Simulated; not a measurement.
At VI, configuration [Xe] 4f14 5d10 6s1 6p1 (not the ground configuration). All-electron calculation, non-relativistic Kohn-Sham, PBE, spin-polarised, spherical densities, point nucleus; open shells are filled with parallel spins first (spin-orbit coupling, left out, can overturn this in heavy ions); relativity is left out, which matters for an element this heavy. Program: a radial shooting solver on a logarithmic mesh with Libxc functionals.

Normalised radial functions P(r) = r R(r), r in bohr:

r	6p down
0.001069	0.0007
0.001437	0.0012
0.001932	0.0021
0.002597	0.0037
0.003492	0.0064
0.004695	0.0110
0.006312	0.0185
0.008486	0.0303
0.01141	0.0482
0.01546	0.0737
0.02079	0.1040
0.02795	0.1325
0.03758	0.1433
0.05052	0.1129
0.06793	0.0231
0.09132	-0.1082
0.1228	-0.1993
0.1651	-0.1374
0.2219	0.0897
0.2984	0.2817
0.4012	0.1746
0.5394	-0.2010
0.7252	-0.4444
0.975	-0.2115
1.311	0.3592
1.762	0.7827
2.369	0.7473
3.186	0.3940
4.283	0.1110
5.758	0.0146

6p down (empty): eigenvalue -50.364 eV, 4 radial nodes at r = 0.0718, 0.200, 0.465, 1.10 bohr, <r> = 2.14 bohr, 90 % of the charge inside 3.02 bohr.

The calculation behind this needed 0.23 s (wall time) on one thread (processor not recorded).
